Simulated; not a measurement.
Charge is removed step by step from the 4f down level of Ra25+, starting from [Kr] 4d10 4f(up 7, down 7) 5s2 5p1. Method: scalar-relativistic Kohn-Sham, PBE, spin-polarised, spherical densities, finite nucleus; open shells are filled with parallel spins first (spin-orbit coupling, left out, can overturn this in heavy ions); Fermi nuclear charge, rms radius 5.7211 fm; computed with a radial shooting solver on a logarithmic mesh with Libxc functionals.

removed (e)  E - E(0) (eV)  eigenvalue (eV)  E minus straight line (eV)
0                    0.000          -880.22                       0.000
0.125               110.42          -886.99                      -2.980
0.25                221.68          -893.78                      -5.114
0.375               333.80          -900.59                      -6.397
0.5                 446.76          -907.41                      -6.830
0.625               560.58          -914.25                      -6.408
0.75                675.26          -921.11                      -5.131
0.875               790.79          -927.99                      -2.995
1                   907.18          -934.88                       0.000

Removing the whole electron costs 907.18 eV by Delta-SCF, against 880.22 eV from minus the eigenvalue at the starting occupation. Slater's transition state (half an electron removed) gives 907.41 eV. Integrating minus the eigenvalue over the occupation (Janak's theorem) gives 907.46 eV. In this scalar-relativistic scheme the density is built from large components alone, so the theorem holds only approximately. The mean slope of the eigenvalue, de/dn, is 54.7 eV per electron.

Cost: 9 timed runs behind this took 0.25 to 0.26 s of wall time each (median 0.26 s), on one thread (processor not recorded).
